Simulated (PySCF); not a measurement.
Ground-state electric properties of a mixed set of molecules.

All values: wB97X-D/def2-SVPD (PySCF) at PBE0-D3(BJ)/def2-SVP geometries, gas phase, one conformer each. Core orbitals are frozen in the response; Δα² is half the sum of the squared differences of the principal polarisabilities. The calculation is non-relativistic, for selenium too.

(1) Rank by HOMO–LUMO gap, lowest first.
A. `CC=C1CCCC1`
B. `[H]B([H])([H])<-[Se](C)C`
C. `Fc1cccc2cscc12`
D. `CC(C(=C)C=C)C`
E. `[H]B([H])([H])<-O(C)C`

(2) Rank by polarisability anisotropy Δα, lowest first.
A. B(OMe2)H3, `[H]B([H])([H])<-O(C)C`
B. `[CH3:1][CH:2]=[C:3]1[CH2:4][CH2:5][CH2:6][CH2:7]1` with C2–C3–C4–C5 163°, C3–C4–C5–C6 34°, C4–C5–C6–C7 -40°, C5–C6–C7–C3 30°
C. B(SeMe2)H3, `[H]B([H])([H])<-[Se](C)C`
D. `[CH2:1]=[CH:2][C:3](=[CH2:4])[CH:5]([CH3:6])[CH3:7]` with C1–C2–C3–C4 -176°, C2–C3–C5–C6 -158°
E. `FC1=CC=CC2=CSC=C12`

(3) Rank by vertical ionisation energy (ΔSCF), highest first.
A. `Fc1cccc2cscc12`
B. `CC=C1CCCC1`
C. `C=C(C=C)C(C)C`

## Answers

(1) C (7.60 eV), D (9.37 eV), A (10.59 eV), B (11.02 eV), E (11.72 eV).

(2) A (0.98 Å³), C (2.19 Å³), B (5.16 Å³), D (5.62 Å³), E (12.08 Å³).

(3) C (8.58 eV), B (8.44 eV), A (7.79 eV).

All values together:

```csv
SMILES,formula,μ (D),HOMO (eV),LUMO (eV),α (Å³),Δα (Å³),electrons,α per electron (Å³),ΔSCF removal energy (eV)
C=CC(=C)C(C)C,C7H12,0.31,-8.45,0.92,13.16,5.62,54,0.244,8.58
CC=C1CCCC1,C7H12,0.29,-8.30,2.29,12.34,5.16,54,0.229,8.44
[H]B([H])([H])<-O(C)C,C2H9BO,4.76,-9.75,1.97,7.48,0.98,34,0.220,–
Fc1cccc2cscc12,C8H5FS,1.39,-7.72,-0.12,16.56,12.08,78,0.212,7.79
[H]B([H])([H])<-[Se](C)C,C2H9BSe,4.65,-9.53,1.48,10.85,2.19,60,0.181,–
```

Conformers: `[CH2:1]=[CH:2][C:3](=[CH2:4])[CH:5]([CH3:6])[CH3:7]` with C1–C2–C3–C4 -176°, C2–C3–C5–C6 -158°; `[CH3:1][CH:2]=[C:3]1[CH2:4][CH2:5][CH2:6][CH2:7]1` with C2–C3–C4–C5 163°, C3–C4–C5–C6 34°, C4–C5–C6–C7 -40°, C5–C6–C7–C3 30°.

A dash marks a removal energy that wasn't run or isn't settled.

Timing: 5 timed runs behind this (TDDFT wB97X-D/def2-SVPD; inputs of 13 to 19 atoms) took 43 s to 2.4 min of wall time each (median 72 s), on one thread of AMD EPYC or Arm Neoverse V2 (where recorded). Some hosts were shared, so the times are rough.
